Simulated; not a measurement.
The numbers below are computed, except where a source is named.
Problem. Coulomb parameter of the 6d shell of neutral darmstadtium in the model configuration [Rn] 5f14 6d9 7s1, as a second difference U = [E(n + 0.5) + E(n - 0.5) - 2 E(n)] / (0.5)^2 with all orbitals relaxed. "Bare": the charge of the atom changes with n. "Screened": the 7s shell takes up the change at fixed total charge, which measures U(6d,6d) + U(7s,7s) - 2 U(6d,7s). Code: a radial shooting solver on a logarithmic mesh with Libxc functionals. Model: scalar-relativistic Kohn-Sham, PBEsol, spin-unpolarised, spherical densities, finite nucleus; Fermi nuclear charge, rms radius 6.05 fm (estimated from 0.836 A^(1/3) + 0.57 fm). Estimate both.

Solution. U(bare) = 8.648 eV, U(screened by 7s) = 0.384 eV, against the Slater integral F0(6d,6d) = 12.775 eV with frozen orbitals. The step up makes a negative ion, whose loosely bound charge lowers the bare value.

Time and hardware: 5 timed runs behind this took 0.25 to 0.26 s of wall time each (median 0.26 s), on one thread (processor not recorded).
